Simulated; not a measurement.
The gradient vanishes at this geometry of O2Ti (charge +1), reached from a start meant as [Ti(O)2]+ (point group C∞v).

```xyz
3

Ti    -1.1951    -0.2308     0.9917
O      1.0778     0.2082    -0.8944
O      0.1173     0.0227    -0.0973
```
Charge +1, spin multiplicity 2.

Q: Is this stationary point a minimum or a saddle point for PBE-D3(BJ)/def2-TZVP, unrestricted? Give the evidence from the Hessian.

A: Minimum. Vibrational wavenumbers (cm⁻¹): 249, 249, 582, 1355. The finite-difference Hessian keeps the D3 coordination weights fixed. Another start of this set ends 71.0 kcal/mol lower at this level (the intended structure, bonds Ti1–O2, Ti1–O3; C2v). <S²> is 0.95 against 0.75 for a pure state. The multiplicity was held at 2; other spin states were not compared, and one may lie lower.
